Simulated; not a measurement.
The berkelium ion Bk15+, 82 electrons, occupied as [Hg] 5f2.

All-electron calculation, Dirac Kohn-Sham, LB94 model potential, spin-unpolarised, spherical densities, finite nucleus; open shells fill j = l - 1/2 first; Fermi nuclear charge, rms radius 5.82 fm (estimated from 0.836 A^(1/3) + 0.57 fm). Program: a radial shooting solver on a logarithmic mesh with Libxc functionals.

Energy parts (hartree):
| part | energy |
|---|---|
| kinetic | 40641.8868 |
| electron-nucleus | -83297.1934 |
| Hartree | 11037.8475 |
(The LB94 potential has no energy functional, so no total or exchange-correlation energy is given.)

Orbitals (lengths in bohr, moments of r in powers of bohr; r(90%) holds 90 % of the orbital's charge):
orbital  occ.  eigenvalue (hartree)  r(90%)  small-component weight
1s1/2       2             -4865.159  0.0234                1.44e-01
2s1/2       2             -936.9944  0.0825                3.44e-02
2p1/2       2             -907.4652  0.0711                3.47e-02
2p3/2       4             -722.5495  0.0856                2.87e-02
3s1/2       2             -248.8646   0.200                1.19e-02
3p1/2       2             -234.9519   0.192                1.19e-02
3p3/2       4             -191.7853   0.219                1.01e-02
3d3/2       4             -169.4717   0.196                1.00e-02
3d5/2       6             -160.9833   0.203                9.59e-03
4s1/2       2             -73.25917   0.420                4.40e-03
4p1/2       2             -66.81860   0.421                4.32e-03
4p3/2       4             -55.30104   0.473                3.62e-03
4d3/2       4             -44.96527   0.477                3.42e-03
4d5/2       6             -42.88081   0.492                3.26e-03
4f5/2       6             -29.30303   0.488                2.93e-03
4f7/2       8             -28.73016   0.495                2.87e-03
5s1/2       2             -24.66535   0.838                1.55e-03
5p1/2       2             -22.02156   0.868                1.46e-03
5p3/2       4             -18.97466   0.972                1.20e-03
5d3/2       4             -15.00693    1.07                1.02e-03
5d5/2       6             -14.52868    1.10                9.67e-04
6s1/2       2             -11.23688    1.57                5.54e-04
5f5/2       2              -9.95746    1.32                6.84e-04
5f7/2       0              -9.86243    1.34                6.69e-04

The highest occupied level is 5f5/2 at -270.96 eV. The density falls to 0.001 e/bohr^3 at r = 2.18 bohr. The electron density at the nucleus is 9.469e+06 e/bohr^3. Summed over all electrons, <r^2> = 19.07 bohr^2, which gives a Langevin (diamagnetic) susceptibility term of -15.1 x 10^-6 cm^3/mol. For comparison, the ionisation energy in NIST's Atomic Spectra Database is 279 eV (theoretical). In exact Kohn-Sham theory the highest level is minus the ionisation energy, but local and semilocal functionals leave it too shallow, through self-interaction and a potential that decays too fast; potentials with the right tail come closer.

Beside tabulated values, note that spin-unpolarised runs miss the spin-polarisation part of the exchange energy of open shells.

Time and hardware: the run behind this needed 0.22 s (wall time) on one thread (processor not recorded).
